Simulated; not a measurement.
Reactions of C$_{2}$H$_{3}$F$_{3}$Sn (`C=[CH][Sn]([F])([F])[F]`).

Program: an electronic-structure code. Geometries: PBE0-D4/def2-TZVP. ΔE: electronic, gas phase. CCSD(T)/CBS adds triple-zeta CCSD(T) − MP2 to the extrapolated MP2 energy (def2 sets, frozen cores). This one scheme is used for every species, atoms too. DFT in def2-TZVPP. No spin–orbit coupling; open shells (•) take unrestricted orbitals. Spin–orbit coupling would lower the free atoms: a little for C, F; strongly for Sn. def2 core potentials past Kr. Bonds to Ge, Sn are less sure, by a few kJ/mol each and by 10 to 20 or more in all where they break to atoms, as the def2 sets lack core-valence functions. Scalar relativity is left out up to krypton. One conformer a species, not always the lowest.

```tsv
reaction	PBE-D4 (kcal/mol)	B97M-V (kcal/mol)	CCSD/CBS(def2) (kcal/mol)	B2PLYP (kcal/mol)
`C=[CH][Sn]([F])([F])[F]` + `[NH2][GeH3]` → `C=C[NH][GeH3]` + `[F][SnH]([F])[F]`	5.3	4.7	9.4	7.3
`C=[CH][Sn]([F])([F])[F]` + HCl → `[F][Sn]([F])([F])[Cl]` + `C=C`	-15.2	-18.7	-15.7	-16.2
`C=[CH][Sn]([F])([F])[F]` + H₂ → `[F][SnH]([F])[F]` + `C=C`	-4.3	-8.1	-5.4	-6.1
`C=[CH][Sn]([F])([F])[F]` + `CNC` → `C[N](C)[Sn]([F])([F])[F]` + `C=C`	0.8	0.0	-0.5	0.2
`C=[CH][Sn]([F])([F])[F]` + CH₃NH₂ → `C=CNC` + `[F][SnH]([F])[F]`	3.4	2.8	8.3	5.7
`C=[CH][Sn]([F])([F])[F]` + H₂O → `[OH][Sn]([F])([F])[F]` + `C=C`	-1.3	-4.7	-1.6	-3.1
`C=[CH][Sn]([F])([F])[F]` + CH₃OH → `C[O][Sn]([F])([F])[F]` + `C=C`	-0.9	-3.8	-1.8	-2.4
`C=[CH][Sn]([F])([F])[F]` → 2 C• + 3 F• + 3 H• + Sn•	851.5	833.3	818.3	818.1
`C=[CH][Sn]([F])([F])[F]` → `[F][Sn][F]` + `C=CF`	8.1	13.9	15.7	9.7
`C=[CH][Sn]([F])([F])[F]` + NH₃ → `[NH2][Sn]([F])([F])[F]` + `C=C`	0.6	-0.9	-0.3	-0.8
```

Task: Give the CCSD(T)/CBS values in the same order. (An estimate is asked.)

Result: The calculation gave: 9.5, -15.4, -4.0, -0.9, 8.4, -1.4, -2.0, 835.5, 16.8, -0.1 kcal/mol.

Largest T1 diagnostic: 0.017, for `[F][Sn][F]`.

Wall times of runs on species here (2 to 13 atoms): PBE-D4/def2-TZVPP single point (20 runs), 0.1 to 13 s each on 2 to 4 threads, plus one NVIDIA H100 GPU for one of the runs; PBE0-D4/def2-TZVP vibrational analysis (20 runs), 0.15 s to 2.9 min each on 2 to 4 threads, plus one NVIDIA H100 GPU for one of the runs. They ran on various AMD EPYC and Arm Neoverse processors (where recorded). Some hosts and some GPUs were shared with other jobs. The program was a development build.
